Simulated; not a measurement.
Values are calculated unless marked as measured or tabulated.
Species: Sg II. Configuration: [Rn] 5f14 6d3 7s1.75 7d0.25 (fractional occupations, a model configuration). Code: a radial shooting solver on a logarithmic mesh with Libxc functionals. Model: Dirac Kohn-Sham, PBEsol, spin-unpolarised, spherical densities, finite nucleus; open shells fill j = l - 1/2 first; Fermi nuclear charge, rms radius 5.97 fm (estimated from 0.836 A^(1/3) + 0.57 fm).

X-ray form factor f0, the Fourier transform of the density (f0(0) = 105):

sin(theta)/lambda (1/angstrom),f0 (electrons)
0.05,103.590
0.1,100.236
0.15,95.791
0.2,90.903
0.25,85.992
0.3,81.234
0.4,72.453
0.5,64.865
0.6,58.504
0.8,48.811
1,41.892
1.25,35.521
1.5,30.523
2,22.693

The run behind this took 0.26 s (wall time) on one thread (processor not recorded).
